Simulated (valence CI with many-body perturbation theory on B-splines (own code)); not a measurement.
## Which ion has this spectrum?

A relativistic CI+MBPT calculation for an atom or ion with 50 electrons gives these levels (cm⁻¹):

```csv
J,Parity,E,g
4,even,0.0,0.72
2,even,43531,0.87
5,even,61770,0.93
4,even,90878,0.97
6,even,92547,1.00
1,even,96414,0.21
7,even,104090,1.01
3,even,107943,1.01
2,even,110749,0.73
8,even,111382,1.03
3,even,115339,1.03
2,even,121028,1.41
0,even,124299,
5,even,136449,1.10
```

The energies are calculated, and their last digits are not significant.

Which is it?
A. Ac39+
B. Ra38+
C. Rn36+
D. Th40+

B. Ra38+, ground level (4f5/2^4) J=4.

Time and hardware: the calculation behind this took 3.3 min (wall time) on one thread of Intel Xeon at 2.3 GHz. The host was shared with other jobs.
